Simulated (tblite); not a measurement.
Species: C₂H₉F₃SSi₃.
SMILES: `FC(F)(F)SC([SiH3])([SiH3])[SiH3]`

Method: GFN2-xTB as coded in tblite; computed harmonic values from a numerical Hessian at the method's own geometry, unscaled. The method is semi-empirical: single wavenumbers can be off by several per cent or more. Modes of hydrogen on silicon can be 10 to 20 % off.

Harmonic wavenumbers (cm⁻¹): 42.1, 56.0, 103.2, 116.1, 140.6, 146.7, 154.8, 172.7, 193.3, 199.6, 216.0, 288.1, 292.2, 404.5, 429.4, 477.1, 488.6, 511.4, 515.7, 521.0, 538.7, 540.7, 546.0, 673.2, 748.7, 754.4, 759.7, 766.5, 772.3, 775.0, 782.0, 796.2, 804.6, 824.8, 847.1, 861.3, 999.3, 1037.9, 1075.4, 2267.0, 2268.8, 2274.9, 2284.4, 2285.6, 2292.0, 2298.3, 2301.9, 2312.8.

A = 1205, B = 596.7, C = 586.2 MHz; mass 205.968 u (most abundant isotopes); point group C1, symmetry number 1.

Problem. What is the zero-point energy?

Solution. ½Σν̃ = 20479 cm⁻¹ = 58.55 kcal/mol.

Problem. What is S at 200 K and 1 bar for an ideal gas of classical rigid rotors and harmonic oscillators?

Solution. Translation 39.91, rotation 29.82, vibration 30.06: S = 99.8 cal/(mol K).

Problem. And Cp and H(200 K) − H(0)?

Solution. Cp = 41.45 cal/(mol K), of which vibrations give 33.50 (their classical limit is 48 R = 95.4); H(200 K) − H(0) = 4.94 kcal/mol without the zero-point energy, 3.35 from vibrations.

Problem. What must be added to the electronic energy to get the Gibbs energy at 200 K and 1 bar?

Solution. ZPE + [H(200 K) − H(0)] − T·S = 58.55 + 4.94 − 19.96 = 43.53 kcal/mol.

Problem. How do the functions run with temperature in this model?

Solution. 
```json
{"T (K)": "100", "S (cal/(mol K))": "77.2", "Cp (cal/(mol K))": "25.5", "H − H(0) (kcal/mol)": "1.59", "G − H(0) (kcal/mol)": "-6.13", "ln q(vib)": "2.53"}
{"T (K)": "300", "S (cal/(mol K))": "119.3", "Cp (cal/(mol K))": "55.0", "H − H(0) (kcal/mol)": "9.80", "G − H(0) (kcal/mol)": "-25.99", "ln q(vib)": "10.88"}
{"T (K)": "500", "S (cal/(mol K))": "151.7", "Cp (cal/(mol K))": "71.3", "H − H(0) (kcal/mol)": "22.61", "G − H(0) (kcal/mol)": "-53.23", "ln q(vib)": "18.81"}
{"T (K)": "800", "S (cal/(mol K))": "188.2", "Cp (cal/(mol K))": "83.7", "H − H(0) (kcal/mol)": "46.07", "G − H(0) (kcal/mol)": "-104.49", "ln q(vib)": "29.09"}
{"T (K)": "1000", "S (cal/(mol K))": "207.4", "Cp (cal/(mol K))": "88.7", "H − H(0) (kcal/mol)": "63.34", "G − H(0) (kcal/mol)": "-144.10", "ln q(vib)": "34.99"}
```

q(vib) and H(0) count from the zero-point level.

Problem. Which modes carry the vibrational entropy at 200 K?

Solution. 42.1 cm⁻¹: 4.37; 56.0 cm⁻¹: 3.81; 103.2 cm⁻¹: 2.62; 116.1 cm⁻¹: 2.40; 140.6 cm⁻¹: 2.05; 146.7 cm⁻¹: 1.97 cal/(mol K); the other 42 give 12.84 together.

Hindered rotation and anharmonicity are outside this model. The structure is chiral; the term R ln 2 for an equal mix with its mirror image is left out.

Conformer computed: `[F:1][C:2]([F:3])([F:4])[S:5][C:6]([SiH3:7])([SiH3:8])[SiH3:9]`: F1–C2–S5–C6 165°, C2–S5–C6–Si7 161°.

The GFN2-xTB harmonic vibrations run behind this (18 atoms in its input) took 1.8 s of wall time on one thread of Arm Neoverse N1. The host was shared with other jobs.
